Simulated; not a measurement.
Reactions of CH₆O₃Si₂, SMILES `O=C(O)O[SiH2][SiH3]`.

Program: an electronic-structure code. Geometries: PBE0-D4/def2-TZVP. ΔE: electronic, gas phase. CCSD(T)/CBS adds triple-zeta CCSD(T) − MP2 to the extrapolated MP2 energy (def2 sets, frozen cores). This one scheme is used for every species. DFT in def2-TZVPP. B3LYP here is the variant with VWN-RPA as its local correlation; programs differ in this. For Ge outer-core shells are correlated without core-valence functions, which leaves a few kJ/mol of doubt a bond. Scalar relativity is left out up to krypton. Each species was taken in one conformer, which may not be the lowest.

```csv
reaction,CCSD(T)/CBS(def2) (eV)
`O=C(O)O[SiH2][SiH3]` + `BS[SiH3]` → `BS[SiH2][SiH2][SiH3]` + `O=C(O)O`,0.68
`O=C(O)O[SiH2][SiH3]` + `[OH][GeH2][SiH3]` → `[SiH3][O][GeH2][SiH3]` + `O=C(O)O[SiH3]`,?
`O=C(O)O[SiH2][SiH3]` + NH₃ → `N[SiH3]` + `O=C(O)O[SiH3]`,?
`O=C(O)O[SiH2][SiH3]` + H₂ → `O=C(O)O[SiH3]` + SiH₄,-0.21
`O=C(O)O[SiH2][SiH3]` + H₂ → `O=CO[SiH2][SiH3]` + H₂O,?
`O=C(O)O[SiH2][SiH3]` + `OBF` → `OB(F)[SiH2][SiH3]` + `O=C(O)O`,1.02
`O=C(O)O[SiH2][SiH3]` + CH₃SH → `CSC(=O)O` + `O[SiH2][SiH3]`,0.15
`O=C(O)O[SiH2][SiH3]` + `BNC` → `BN(C)[SiH2][SiH3]` + `O=C(O)O`,0.46
`O=C(O)O[SiH2][SiH3]` + `CC` → `CCC(=O)O` + `O[SiH2][SiH3]`,0.10
```

(1) Fill in the missing values. (Estimate.)

Largest T1 diagnostic: 0.016, for `O=CO[SiH2][SiH3]`.

## Answers

(1) The calculation gave: `O=C(O)O[SiH2][SiH3]` + `[OH][GeH2][SiH3]` → `[SiH3][O][GeH2][SiH3]` + `O=C(O)O[SiH3]`: -1.08 eV; `O=C(O)O[SiH2][SiH3]` + NH₃ → `N[SiH3]` + `O=C(O)O[SiH3]`: -0.43 eV; `O=C(O)O[SiH2][SiH3]` + H₂ → `O=CO[SiH2][SiH3]` + H₂O: -0.22 eV.

Wall-clock times of runs on species here (2 to 15 atoms): PBE0-D4/def2-TZVPP single point (22 runs), 0.05 to 6 s each on 2 to 4 threads, plus one NVIDIA H100 GPU for one of the runs; PBE0-D4/def2-TZVP vibrational analysis (19 runs), 0.15 s to 5.1 min each on 2 to 4 threads. They ran on various AMD EPYC, Arm Neoverse and Intel Xeon processors (where recorded). Some hosts and some GPUs were shared, so the times are rough. The program was a development build.
